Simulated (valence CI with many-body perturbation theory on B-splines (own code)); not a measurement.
**Db¹⁰⁰⁺: E2, E3, M1, M2 decay**

Computed by configuration interaction combined with many-body perturbation theory (CI+MBPT): three valence electrons over a frozen Dirac-Fock core [He], a basis of 11 s, 11 p, 10 d, 8 f, 5 g, 2 h functions for each j, with the one-electron correlation potential Σ1, the two-electron term Σ2, the three-electron term Σ3, Breit, model QED; selected CI, second order for the rest, scaled by the run's own slope (own B-spline code, finite nucleus).

The last digits are not significant, and no measured levels were compared; by estimate large intervals hold to a few tenths of a per cent, small ones and those within an open d or f shell to about a per cent.

Lines 1 to 50 of 111 in falling wavelength, among levels below 40116 eV, chosen from the decays that carry over 1 % of a level's rate. Wavelengths and rates use the calculated energies. Electric multipoles are in the length gauge with retardation, E1 and E2 with the static RPA response of the core. M1 uses the relativistic operator with retardation. Weak lines are less certain than strong ones. Lines between different terms over intervals too small for the method are left out, as are lines whose strength nearly cancels. The highest levels of a list are the least certain.

Levels are named by their leading jj configuration (3d3/2^4 stands for four electrons in 3d with j = 3/2), which in mixed levels can hold well under half, so a name can repeat and another be missing. Letters in brackets count levels of one name in rising energy.

| λ vac (Å) | Upper | Lower | Type | A (s⁻¹) | Branch % |
| --- | --- | --- | --- | --- | --- |
| 1.576 | (2s 2p1/2 2p3/2) J=3/2 [a] | (2s 2p1/2^2) J=1/2 | M1 | 2.33e+12 | 31.8 |
| 1.569 | (2s 2p1/2 2p3/2) J=5/2 | (2s 2p1/2^2) J=1/2 | E2 | 6.96e+10 | 69.8 |
| 1.549 | (2s 2p3/2 3p3/2) J=7/2 | (2s 2p1/2 3p3/2) J=5/2 | M1 | 2.08e+12 | 2.1 |
| 1.548 | (2s 2p3/2 3d5/2) J=9/2 | (2s 2p1/2 3d5/2) J=7/2 | M1 | 2.08e+12 | 33.3 |
| 1.548 | (2s 2p3/2^2) J=5/2 | (2s 2p1/2 2p3/2) J=5/2 | M1 | 1.93e+12 | 1.4 |
| 1.545 | (2s^2 2p3/2) J=3/2 | (2s^2 2p1/2) J=1/2 | M1 | 2.03e+12 | 39.3 |
| 1.545 | (2s^2 2p3/2) J=3/2 | (2s^2 2p1/2) J=1/2 | E2 | 9.08e+10 | 1.8 |
| 1.540 | (2s 2p3/2^2) J=5/2 | (2s 2p1/2 2p3/2) J=3/2 [a] | M1 | 1.48e+12 | 1.1 |
| 1.475 | (2s 2p1/2 2p3/2) J=5/2 | (2s^2 2p1/2) J=1/2 | M2 | 1.60e+10 | 16.1 |
| 1.229 | (2s 2p1/2 5g9/2) J=7/2 | (2s 2p1/2 3d5/2) J=3/2 | E2 | 9.35e+12 | 2.1 |
| 1.228 | (2p1/2^2 5g9/2) J=9/2 | (2p1/2^2 3d5/2) J=5/2 | E2 | 1.17e+13 | 2.6 |
| 1.228 | (2s 2p1/2 5g9/2) J=9/2 [b] | (2s 2p1/2 3d5/2) J=5/2 [b] | E2 | 9.55e+12 | 2.1 |
| 1.227 | (2s 2p1/2 5g9/2) J=9/2 [a] | (2s 2p1/2 3d5/2) J=5/2 [a] | E2 | 1.09e+13 | 2.4 |
| 1.226 | (2s^2 5g9/2) J=9/2 | (2s^2 3d5/2) J=5/2 | E2 | 1.16e+13 | 2.6 |
| 1.226 | (2s 2p1/2 5g9/2) J=11/2 | (2s 2p1/2 3d5/2) J=7/2 | E2 | 1.16e+13 | 2.6 |
| 1.171 | (2s 2p1/2 5g7/2) J=5/2 | (2s 2p1/2 3d3/2) J=1/2 | E2 | 7.31e+12 | 1.6 |
| 1.170 | (2s 2p1/2 5g7/2) J=7/2 [b] | (2s 2p1/2 3d3/2) J=3/2 [b] | E2 | 7.71e+12 | 1.6 |
| 1.170 | (2p1/2^2 5g7/2) J=7/2 | (2p1/2^2 3d3/2) J=3/2 | E2 | 1.10e+13 | 2.3 |
| 1.169 | (2s 2p1/2 5g7/2) J=7/2 [a] | (2s 2p1/2 3d3/2) J=3/2 [a] | E2 | 1.01e+13 | 2.2 |
| 1.169 | (2s^2 5g7/2) J=7/2 | (2s^2 3d3/2) J=3/2 | E2 | 1.09e+13 | 2.3 |
| 1.168 | (2s 2p1/2 5g7/2) J=9/2 | (2s 2p1/2 3d3/2) J=5/2 | E2 | 1.09e+13 | 2.3 |
| 0.6979 | (2s 2p1/2 3p1/2) J=1/2 [a] | (2s 2p1/2 2p3/2) J=3/2 [a] | E2 | 1.72e+13 | 1.6 |
| 0.6961 | (2s^2 3p1/2) J=1/2 | (2s^2 2p3/2) J=3/2 | E2 | 2.21e+13 | 27.4 |
| 0.6961 | (2s^2 3p1/2) J=1/2 | (2s^2 2p3/2) J=3/2 | M1 | 2.67e+12 | 3.3 |
| 0.6192 | (2s 2p1/2 3p3/2) J=5/2 | (2s 2p1/2 2p3/2) J=3/2 [b] | E2 | 3.34e+12 | 3.0 |
| 0.6152 | (2s 2p3/2 3p3/2) J=7/2 | (2s 2p3/2^2) J=5/2 | E2 | 9.30e+12 | 9.5 |
| 0.6150 | (2s 2p1/2 3p3/2) J=5/2 | (2s 2p1/2 2p3/2) J=5/2 | E2 | 7.24e+12 | 6.5 |
| 0.6149 | (2s 2p1/2 3p3/2) J=3/2 [a] | (2s 2p1/2 2p3/2) J=3/2 [a] | E2 | 9.48e+12 | 1.8 |
| 0.6146 | (2s 2p3/2 3p3/2) J=1/2 [b] | (2s 2p3/2^2) J=3/2 | E2 | 1.63e+13 | 2.6 |
| 0.6143 | (2s^2 3p3/2) J=3/2 | (2s^2 2p3/2) J=3/2 | E2 | 1.30e+13 | 10.3 |
| 0.6138 | (2s 2p1/2 3p3/2) J=5/2 | (2s 2p1/2 2p3/2) J=3/2 [a] | E2 | 1.39e+12 | 1.2 |
| 0.5973 | (2s 2p3/2 3d5/2) J=9/2 | (2s 2p3/2^2) J=5/2 | M2 | 1.51e+12 | 24.2 |
| 0.5973 | (2s 2p3/2 3d5/2) J=9/2 | (2s 2p3/2^2) J=5/2 | E3 | 9.97e+10 | 1.6 |
| 0.4535 | (2s 2p1/2 4p3/2) J=5/2 | (2s 2p1/2 2p3/2) J=5/2 | E2 | 2.95e+12 | 1.3 |
| 0.4531 | (2s^2 4p3/2) J=3/2 | (2s^2 2p3/2) J=3/2 | E2 | 5.33e+12 | 2.4 |
| 0.4497 | (2s 2p1/2 4f7/2) J=5/2 | (2s 2p1/2 2p3/2) J=1/2 | E2 | 3.78e+13 | 2.5 |
| 0.4497 | (2p1/2^2 4f7/2) J=7/2 | (2p1/2^2 2p3/2) J=3/2 | E2 | 5.80e+13 | 3.9 |
| 0.4497 | (2s 2p1/2 4f7/2) J=7/2 [b] | (2s 2p1/2 2p3/2) J=3/2 [b] | E2 | 3.23e+13 | 2.2 |
| 0.4475 | (2s 2p1/2 4f7/2) J=7/2 [a] | (2s 2p1/2 2p3/2) J=3/2 [a] | E2 | 4.45e+13 | 3.0 |
| 0.4475 | (2s 2p1/2 4f7/2) J=9/2 | (2s 2p1/2 2p3/2) J=5/2 | E2 | 6.00e+13 | 4.1 |
| 0.4470 | (2s^2 4f7/2) J=7/2 | (2s^2 2p3/2) J=3/2 | E2 | 5.93e+13 | 4.0 |
| 0.4424 | (2s 2p1/2 3p3/2) J=3/2 [a] | (2s 2p1/2^2) J=1/2 | E2 | 6.24e+12 | 1.2 |
| 0.4418 | (2s 2p1/2 3p3/2) J=5/2 | (2s 2p1/2^2) J=1/2 | E2 | 1.28e+13 | 11.4 |
| 0.4402 | (2s 2p3/2 3p3/2) J=7/2 | (2s 2p1/2 2p3/2) J=5/2 | E2 | 6.05e+12 | 6.2 |
| 0.4402 | (2s 2p3/2 3p3/2) J=7/2 | (2s 2p1/2 2p3/2) J=5/2 | M1 | 1.65e+12 | 1.7 |
| 0.4399 | (2s 2p3/2 3p3/2) J=3/2 [a] | (2s 2p1/2 2p3/2) J=5/2 | E2 | 1.23e+13 | 1.0 |
| 0.4396 | (2s 2p3/2 3p3/2) J=7/2 | (2s 2p1/2 2p3/2) J=3/2 [a] | E2 | 1.00e+13 | 10.2 |
| 0.4395 | (2s^2 3p3/2) J=3/2 | (2s^2 2p1/2) J=1/2 | E2 | 1.68e+13 | 13.3 |
| 0.4395 | (2s^2 3p3/2) J=3/2 | (2s^2 2p1/2) J=1/2 | M1 | 1.60e+12 | 1.3 |
| 0.4391 | (2s 2p3/2 3p3/2) J=1/2 [b] | (2s 2p1/2 2p3/2) J=3/2 [b] | E2 | 1.47e+13 | 2.4 |

Run time: the run behind this took 70 s of wall time on one thread of AMD EPYC 7R43 (Zen 3). The host was shared, so the time is rough.
